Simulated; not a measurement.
Ra58+, 30 electrons, occupied as [Ar] 3d10 4s2. Calculated with a radial shooting solver on a logarithmic mesh with Libxc functionals: non-relativistic Kohn-Sham, TPSS, spin-polarised, spherical densities, point nucleus; meta-GGA in the generalised Kohn-Sham scheme; relativity is left out, which matters for an element this heavy.

Unscreened Slater integrals over Kohn-Sham orbitals (cm^-1). They are taken over the spin-up orbitals.

\begin{tabular}{lr}
integral & value \\ \hline
F0(4s,4s) & 585160 \\
F0(4s,3d) & 739820 \\
G2(4s,3d) & 66680 \\
F0(4s,3p) & 721770 \\
G1(4s,3p) & 75273 \\
F0(4s,3s) & 713700 \\
G0(4s,3s) & 56575 \\
F0(3d,3d) & 1376700 \\
F2(3d,3d) & 711830 \\
F4(3d,3d) & 460470 \\
F0(3d,3p) & 1255600 \\
F2(3d,3p) & 599820 \\
G1(3d,3p) & 622270 \\
G3(3d,3p) & 420640 \\
F0(3d,3s) & 1212600 \\
G2(3d,3s) & 439460 \\
F0(3p,3p) & 1184400 \\
F2(3p,3p) & 597830 \\
F0(3p,3s) & 1149000 \\
G1(3p,3s) & 733750 \\
F0(3s,3s) & 1120400 \\
\end{tabular}

Run time: the run behind this took 0.11 s (wall time) on one thread (processor not recorded).
